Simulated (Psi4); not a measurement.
C3H12AlN, charge -1, doublet, at the geometry of the source list (a state made from the parent by changing its charge; the spin is typed, not shown lowest) (a gas-phase anion, which may not be bound at this level), atoms displaced at random by about 0.002 Å a coordinate; SVWN/3-21G (Psi4).

The Psi4 input:
```
memory 2 GB

molecule {
-1 2
Al    0.87134871    1.23952202    1.14730711
H     2.36248341    0.83223099    0.83836847
H     0.32321902    2.57373171    0.50517313
H     0.24881507    0.77420853    2.51718618
C     0.35751447    0.16731603   -1.45804563
N    -0.07179124   -0.09944105   -0.08966912
C    -1.50067278    0.08404492    0.04711372
C     0.31261903   -1.43868080    0.31283470
H    -0.09301892   -0.53023969   -2.16443865
H     1.44782150    0.09043351   -1.50706098
H     0.07831846    1.18522926   -1.71733506
H    -1.78615082   -0.09414134    1.07967662
H    -2.06573271   -0.57682299   -0.61427289
H    -1.74567199    1.12398055   -0.19271232
H    -0.17856002   -2.20160037   -0.29382551
H     1.39732329   -1.54030903    0.22377691
H     0.04794955   -1.57703826    1.36471598
}

set {
  basis 3-21g
  reference uks
}

energy('svwn')
print_variables()
```

It wrote (shortened):

```
   => Loading Basis Set <=

    Name: 3-21G
    Role: ORBITAL
    Keyword: BASIS

         ---------------------------------------------------------
                                   SCF
               by Justin Turney, Rob Parrish, Andy Simmonett
                          and Daniel G. A. Smith
                              UKS Reference
         ---------------------------------------------------------

  ==> Geometry <==

    Molecular point group: c1
    Full point group: C1

    Geometry (in Angstrom), charge = -1, multiplicity = 2:

       Center              X                  Y                   Z               Mass
    ------------   -----------------  -----------------  -----------------  -----------------
         AL           0.730173888580     1.038979580446     0.961371583743    26.981538530000
         H            2.221308588580     0.631688550446     0.652432943743     1.007825032230
         H            0.182044198580     2.373189270446     0.319237603743     1.007825032230
         H            0.107640248580     0.573666090446     2.331250653743     1.007825032230
         C            0.216339648580    -0.033226409554    -1.643981156257    12.000000000000
         N           -0.212966061420    -0.299983489554    -0.275604646257    14.003074004430
         C           -1.641847601420    -0.116497519554    -0.138821806257    12.000000000000
         C            0.171444208580    -1.639223239554     0.126899173743    12.000000000000
         H           -0.234193741420    -0.730782129554    -2.350374176257     1.007825032230
         H            1.306646678580    -0.110108929554    -1.692996506257     1.007825032230
         H           -0.062856361420     0.984686820446    -1.903270586257     1.007825032230
         H           -1.927325641420    -0.294683779554     0.893741093743     1.007825032230
         H           -2.206907531420    -0.777365429554    -0.800208416257     1.007825032230
         H           -1.886846811420     0.923438110446    -0.378647846257     1.007825032230
         H           -0.319734841420    -2.402142809554    -0.479761036257     1.007825032230
         H            1.256148468580    -1.740851469554     0.037841383743     1.007825032230
         H           -0.093225271420    -1.777580699554     1.178780453743     1.007825032230

  Running in c1 symmetry.

  Rotational constants: A =      0.15566  B =      0.09405  C =      0.09386 [cm^-1]
  Rotational constants: A =   4666.44976  B =   2819.43953  C =   2813.74813 [MHz]
  Nuclear repulsion =  255.398663369169185

  Charge       = -1
  Multiplicity = 2
  Electrons    = 51
  Nalpha       = 26
  Nbeta        = 25

  ==> Algorithm <==

  SCF Algorithm Type is DF.
  DIIS enabled.
  MOM disabled.
  Fractional occupation disabled.
  Guess Type is SAD.
  Energy threshold   = 1.00e-06
  Density threshold  = 1.00e-06
  Integral threshold = 1.00e-12

  ==> Primary Basis <==

  Basis Set: 3-21G
    Blend: 3-21G
    Number of shells: 51
    Number of basis functions: 73
    Number of Cartesian functions: 73
    Spherical Harmonics?: false
    Max angular momentum: 1

  ==> DFT Potential <==

   => LibXC <=

    Version 7.1.2
    S. Lehtola, C. Steigemann, M. J. T. Oliveira, and M. A. L. Marques,  SoftwareX 7, 1–5 (2018) (10.1016/j.softx.2017.11.002)

   => Composite Functional: SVWN <=

    Slater exchange
    Vosko, Wilk & Nusair (VWN5_RPA)
    P. A. M. Dirac,  Math. Proc. Cambridge Philos. Soc. 26, 376 (1930) (10.1017/S0305004100016108)
    F. Bloch,  Z. Phys. 57, 545 (1929) (10.1007/BF01340281)
    S. H. Vosko, L. Wilk, and M. Nusair,  Can. J. Phys. 58, 1200 (1980) (10.1139/p80-159)

    Deriv               =              1
    GGA                 =          FALSE
    Meta                =          FALSE

    Exchange Hybrid     =          FALSE
    MP2 Hybrid          =          FALSE

   => Exchange Functionals <=

    1.0000         XC_LDA_X

   => Correlation Functionals <=

    1.0000   XC_LDA_C_VWN_RPA

   => LibXC Density Thresholds  <==

    XC_LDA_C_VWN_RPA:  1.00E-15
    XC_LDA_X:  1.00E-15

   => Molecular Quadrature <=

    Radial Scheme          =       TREUTLER
    Pruning Scheme         =           NONE
    Nuclear Scheme         =       TREUTLER

    Blocking Scheme        =         OCTREE
    BS radius alpha        =              1
    Pruning alpha          =              1
    Radial Points          =             75
    Spherical Points       =            302
    Total Points           =         359490
    Total Blocks           =           2697
    Max Points             =            256
    Max Functions          =             71
    Weights Tolerance      =       1.00E-15

   => Loading Basis Set <=

    Name: (3-21G AUX)
    Role: JKFIT
    Keyword: DF_BASIS_SCF

  ==> Integral Setup <==

  SCF_SUBTYPE=INCORE selected. In-core MEM_DF algorithm will be used.
  Using in-core AOs.

  ==> MemDFJK: Density-Fitted J/K Matrices <==

    J tasked:                   Yes
    K tasked:                    No
    wK tasked:                   No
    Algorithm:                 Core
    Schwarz Cutoff:           1E-12
    Mask sparsity (%):       1.7264
    Fitting Condition:        1E-10

   => Auxiliary Basis Set <=

  Basis Set: (3-21G AUX)
    Blend: DEF2-UNIVERSAL-JKFIT
    Number of shells: 210
    Number of basis functions: 755
    Number of Cartesian functions: 755
    Spherical Harmonics?: false
    Max angular momentum: 4

  Minimum eigenvalue in the overlap matrix is 1.8983205068E-02.
  Reciprocal condition number of the overlap matrix is 3.6351615826E-03.
    Using symmetric orthogonalization.

  ==> Pre-Iterations <==

  SCF Guess: Superposition of Atomic Densities via on-the-fly atomic UHF (no occupation information).

   -------------------------
    Irrep   Nso     Nmo
   -------------------------
     A         73      73
   -------------------------
    Total      73      73
   -------------------------

  ==> Iterations <==

                           Total Energy        Delta E     RMS |[F,P]|

   @DF-UKS iter SAD:  -414.19156746276923   -4.14192e+02   0.00000e+00
   @DF-UKS iter   1:  -414.14881819933760    4.27493e-02   1.26422e-02 DIIS/ADIIS
   @DF-UKS iter   2:  -413.57828325636751    5.70535e-01   1.85498e-02 DIIS/ADIIS
   @DF-UKS iter   3:  -414.61454926624896   -1.03627e+00   3.54283e-03 DIIS/ADIIS
   @DF-UKS iter   4:  -414.65152642106727   -3.69772e-02   1.16067e-03 DIIS/ADIIS
   @DF-UKS iter   5:  -414.65534067367503   -3.81425e-03   1.54177e-04 DIIS/ADIIS
   @DF-UKS iter   6:  -414.65539912520438   -5.84515e-05   8.31975e-05 DIIS
   @DF-UKS iter   7:  -414.65544802310063   -4.88979e-05   1.63638e-05 DIIS
   @DF-UKS iter   8:  -414.65544912007942   -1.09698e-06   2.81342e-06 DIIS
   @DF-UKS iter   9:  -414.65544919006140   -6.99820e-08   5.23226e-07 DIIS
  Energy and wave function converged.

  ==> Post-Iterations <==

   Electrons on quadrature grid:
      Nalpha   =   26.0000721958 ; deviation = 7.220e-05
      Nbeta    =   25.0000452130 ; deviation = 4.521e-05
      Ntotal   =   51.0001174088 ; deviation = 1.174e-04

   @Spin Contamination Metric:   5.549152547E-04
   @S^2 Expected:                7.500000000E-01
   @S^2 Observed:                7.505549153E-01
   @S   Expected:                5.000000000E-01
   @S   Observed:                5.000000000E-01

    Orbital Energies [Eh]
    ---------------------

    Alpha Occupied:

[...]
    Alpha Virtual:

[...]
    Beta Occupied:

[...]
      25A     -0.051330

    Beta Virtual:

[...]
    Final Occupation by Irrep:
              A
    DOCC [    25 ]
    SOCC [     1 ]
    NA   [    26 ]
    NB   [    25 ]

  @DF-UKS Final Energy:  -414.65544919006140

   => Energetics <=

    Nuclear Repulsion Energy =            255.3986633691691850
    One-Electron Energy =               -1085.4628800630080150
    Two-Electron Energy =                 460.0958679972252412
    DFT Exchange-Correlation Energy =     -44.6871004934478009
    Empirical Dispersion Energy =           0.0000000000000000
    VV10 Nonlocal Energy =                  0.0000000000000000
    Total Energy =                       -414.6554491900614039

  UHF NO Occupations:
  HONO-2 :   24  A 1.9999570
  HONO-1 :   25  A 1.9998356
  HONO-0 :   26  A 1.0000000
  LUNO+0 :   27  A 0.0001644
  LUNO+1 :   28  A 0.0000430
  LUNO+2 :   29  A 0.0000427
  LUNO+3 :   30  A 0.0000049

Computation Completed

Properties will be evaluated at   0.000000,   0.000000,   0.000000 [a0]

Properties computed using the SCF density matrix

 Multipole Moments:

 ------------------------------------------------------------------------------------
     Multipole            Electronic (a.u.)      Nuclear  (a.u.)        Total (a.u.)
 ------------------------------------------------------------------------------------

 L = 1.  Multiply by 2.5417464519 to convert [e a0] to [Debye]
 Dipole X            :          0.4007162           -2.2302290           -1.8295128
 Dipole Y            :          0.5612450           -3.1627955           -2.6015505
 Dipole Z            :          0.5421014           -2.9457034           -2.4036020
 Magnitude           :                                                    3.9865380

 ------------------------------------------------------------------------------------

  Variable Map:
  ----------------------------------------------------------------------------
[...]
  Array Variable Map:
  ----------------------------------------------------------------------------
[...]
[...]
```
